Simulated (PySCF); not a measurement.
Species: C5H8NS (charge +1).
Z-matrix (Å and degrees, GFN2-xTB geometry), rows numbered from 1:
```
C 
C   1  1.4769
C   2  1.3587  1  128.70
N   3  1.3635  2  113.95  1  -179.38
C   4  1.4411  3  122.35  2   179.49
C   4  1.3184  3  113.10  2    -0.20
S   6  1.6890  4  113.25  3     0.09
H   1  1.0890  2  110.81  3  -124.04
H   1  1.0864  2  110.45  3    -3.28
H   1  1.0896  2  110.57  3   117.08
H   3  1.0748  2  126.16  1     0.62
H   5  1.0909  4  109.88  3   -59.72
H   5  1.0874  4  110.31  3   179.99
H   5  1.0907  4  109.95  3    59.61
H   6  1.0747  4  123.32  3  -179.83
```

The closed-shell SCF was solved with PySCF and density fitting under several settings on one GFN2-xTB geometry (grid level 2 and gas phase unless stated).

```
                                                                settings  basis functions  SCF cycles     E (Eh)  HOMO (eV)  LUMO (eV)
                                                          revPBE/cc-pVDZ              142          15  -647.9250     -11.21      -7.05
PBE0/pcSseg-1, IEF-PCM cyclohexane, start guess vsap, level shift 0.3 Eh              166          18  -647.6054     -10.25      -4.18
```

Q: Estimate the row for these settings: PBE0/pcSseg-1, energy threshold 1e-06 Eh.

A: 
```json
{"settings": "PBE0/pcSseg-1, energy threshold 1e-06 Eh", "basis functions": "166", "SCF cycles": "8", "E (Eh)": "-647.5625", "HOMO (eV)": "-12.45", "LUMO (eV)": "-6.39"}
```

Q: Over all rows, what range does the HOMO–LUMO gap span?

A: From 4.16 eV (revPBE/cc-pVDZ) to 6.07 eV (PBE0/pcSseg-1, IEF-PCM cyclohexane, start guess vsap, level shift 0.3 Eh). The functional of the narrowest has no exact exchange, that of the widest 25 % exact exchange.

Whole jobs, the steps after the SCF included, on one thread, Arm Neoverse V2 (aarch64), on a shared host:

```tsv
settings	work after the SCF	wall time	peak memory
revPBE/cc-pVDZ	shieldings, ring-centre shieldings, charges and field gradients	22 s	0.63 GiB
PBE0/pcSseg-1, IEF-PCM cyclohexane, start guess vsap, level shift 0.3 Eh	shieldings, ring-centre shieldings, charges and field gradients	22 s	0.97 GiB
PBE0/pcSseg-1, energy threshold 1e-06 Eh	shieldings, ring-centre shieldings	13 s	0.73 GiB
```

Cycle counts include a coarse-grid stage where the run had one. The species at its GFN2-xTB geometry.
